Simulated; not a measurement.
Dipole-allowed excitations along the series with 79 electrons in [Xe] 4f14 5d10 6s1. Method: scalar-relativistic Kohn-Sham, LDA (Slater exchange, VWN5 correlation), spin-polarised, spherical densities, finite nucleus; open shells are filled with parallel spins first (spin-orbit coupling, left out, can overturn this in heavy ions); Fermi nuclear charge, rms radius of each element as measured or else 0.836 A^(1/3) + 0.57 fm; computed with a radial shooting solver on a logarithmic mesh with Libxc functionals. Time-dependent linear response with the Hartree and adiabatic LDA kernel, continuum included through the Sternheimer equations, no spin-orbit coupling, so fine structure and intercombination lines are absent. Lines are the poles of the dipole polarisability below minus the highest occupied eigenvalue, found on a grid refined at the orbital gaps; the lowest seven at most are given, and weak or close lines can be missed. The first line takes the name of the lowest orbital gap if no other gap lies below it; otherwise a line is named after a gap within 0.6 % of it, if that gap stands alone.

| species | -e(HOMO) (eV) | lowest orbital gap (eV) | first line (eV) | f | strongest line (eV) | its f | static alpha (bohr^3) |
|---|---|---|---|---|---|---|---|
| Bk18+ | 357.30 | 6s-6p 50.692 | 52.014 (6s-6p) | 0.985 | 160.60 (unassigned) | 1.05 | 0.6605 |
| Cf19+ | 387.04 | 6s-6p 54.245 | 55.611 (6s-6p) | 0.994 | 174.90 (unassigned) | 6.04 | 0.5939 |
| Es20+ | 417.86 | 6s-6p 57.965 | 59.374 (6s-6p) | 1.00 | 176.66 (unassigned) | 8.08 | 0.5358 |

Run times: 3 timed runs behind this took 21 to 26 s of wall time each, on one thread (processor not recorded).
